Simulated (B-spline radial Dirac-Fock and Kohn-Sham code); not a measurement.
**Auger decay of the L1 hole in Md**

System: the Md atom, configuration 1s2 2s2 2p6 3s2 3p6 3d10 4s2 4p6 4d10 4f14 5s2 5p6 5d10 5f13 6s2 6p6 7s2.

Model: a relativistic independent-particle model: LDA orbitals of the hole state, radiative multipoles to third order, Auger rates from the Coulomb interaction with a continuum orbital, Dirac-Fock energies. Program: a B-spline atomic structure program. Kinetic energies are configuration averages from the vacuum level; the two-hole energies are estimated from single-hole states.

```
transition  kinetic energy (eV)  width (meV)  share (%)
   L1-L2N6                    –          195        1.4
   L1-L2N7                    –          261        1.9
   L1-L3M3               1347.7          406        3.0
   L1-L3M4               1993.5         3330       24.4
   L1-L3M5               2281.1         3890       28.5
   L1-L3N1               4949.2          252        1.8
   L1-L3N4               5873.8          573        4.2
   L1-L3N5               5948.1          656        4.8
   L1-L3N6                    –          321        2.3
   L1-L3N7                    –          375        2.7
   L1-L3O5               6872.4          135        1.0
   L1-M1M2              13847.0          201        1.5
   L1-M1M3              15303.7          260        1.9
   L1-M1M4              15953.8          183        1.3
   L1-M1M5              16229.6          206        1.5
   L1-M4M5              18773.7          268        2.0
```

A dash stands for an energy that rests on an unreliable hole state.

Coster-Kronig rates are the weakest part of this model and often come out 1.5 to 2.5 times too large. The listed channels hold 84 % of the non-radiative rate. Summed by principal shells, of 13.7 eV in all: LLM 55.9 %, LLN 20.8 %, LMM 10.5 %, LLO 5.4 %, LMN 4.8 %, LMO 1.1 %.

Values without a named source are computed, but for edge energies of neutral atoms, which are taken from tables.
